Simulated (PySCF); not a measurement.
**Telling isomers of C4H9ClO2Si2 apart by NMR**

- geometry from GFN2-xTB
- σ from GIAO-PBE0/pcSseg-1
- program: PySCF 2.14
- no relativistic terms, isolated molecule, averaged over atoms made equivalent by symmetry, fast rotation or ring inversion, single conformer

Scale: 1H and 13C vs TMS (reference shieldings calculated alike). Where no couplings were computed, multiplicities follow the n + 1 count of equivalent neighbours, and m marks all less simple cases (inequivalent or close neighbours, rings, F or P nearby). Shifts are as computed. Against solution values, carbons near 30 ppm lie about +3 ppm off and those near 130 ppm about +5 ppm. Of 1211 compounds with measured shifts, 218 miss one by over three times the rms of a fit or turn the order of signals round; such compounds aren't used in these exercises.

(1) Tabulate the signals of `[SiH3]OCOC1=C([SiH2]Cl)C1`, `C=C[Si@]1(Cl)OCC[SiH2]O1` and their relative energies.

(2) What is the quickest way to tell [SiH3]OCOC1=C([SiH2]Cl)C1 from C=C[Si@]1(Cl)OCC[SiH2]O1?

Answers

(1) 
```json
{"SMILES": "[SiH3]OCOC1=C([SiH2]Cl)C1", "carbon types": "2×C 2×CH2", "δC": "167.1, 93.4, 77.4, 17.5", "δH": "5.65 (s, 2H), 5.44 (s, 2H), 4.70 (s, 3H), 1.86 (s, 2H)", "E rel. (kcal/mol)": "119.0"}
{"SMILES": "C=C[Si@]1(Cl)OCC[SiH2]O1", "carbon types": "1×CH 3×CH2", "δC": "145.7, 140.3, 64.6, 18.5", "δH": "6.43 (m, 1H), 6.26 (m, 1H), 6.15 (m, 1H), 5.41 (m, 1H), 5.29 (m, 1H), 4.69 (m, 1H), 4.57 (m, 1H), 1.56 (m, 1H), 0.49 (m, 1H)", "E rel. (kcal/mol)": "0.0"}
```

Energies are electronic energies at PBE0/pcSseg-1 on these geometries, without zero-point or thermal terms, each for the one conformer computed, which needn't be the lowest.

(2) Both give the same number of carbon signals, but DEPT or the intensities differ. The first has an alkene carbon bearing oxygen (C) at 167.1 ppm, the second an alkene CH at 140.3 ppm. Their most deshielded carbons lie at 167.1 and 145.7 ppm. In the proton spectra the most deshielded non-exchanging signals are 5.65 (s, 2H) and 6.43 (m, 1H).

Of two timed runs behind this (PBE0/pcSseg-1 NMR shielding; inputs of 18 atoms), the shorter needed 53 s of wall time and the longer 77 s, on one thread of Arm Neoverse N1 or Arm Neoverse V1. The hosts were shared with other jobs.
